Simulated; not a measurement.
Final energies of [AlH3]+ in kcal/mol relative to the state "doublet", each level at its own relaxed geometry (unnamed code in def2-TZVP; correlated levels with the program's default frozen cores; the program runs unrestricted). A few starts can't show that the lowest structure is among them.

The multiplicity alone is fixed; the levels may sit in different spatial states of the open shells.

CCSD(T) started from a stationary point reached with PBE0/def2-TZVP, and so inherits that basin.

The structure taken as zero, at frozen-core CCSD(T)/def2-TZVP:

```xyz
4

Al    -0.0581     0.3095    -0.0562
H      0.5484    -0.8469     0.9891
H     -0.3389     1.8054    -0.3284
H     -0.1514    -1.2681    -0.6045
```
Charge +1, spin multiplicity 2.

```json
[
 {"state": "doublet", "ends at CCSD(T) as": "bonds of the start, planar with angles of 65°, 148° and 148° (C2v)", "PBE": "0.0", "r2SCAN": "0.0", "B3LYP (VWN5)": "0.0", "PBE0": "0.0", "CCSD(T)": "0.0"},
 {"state": "quartet", "ends at CCSD(T) as": "bonds of the start, pyramidal, angles summing to 208° (C3v)", "PBE": "64.9", "r2SCAN": "61.8", "B3LYP (VWN5)": "69.1", "PBE0": "65.3", "CCSD(T)": "(withheld)"}
]
```

Task: Estimate the withheld CCSD(T) energies.

Result: 
- quartet, CCSD(T): 68.0
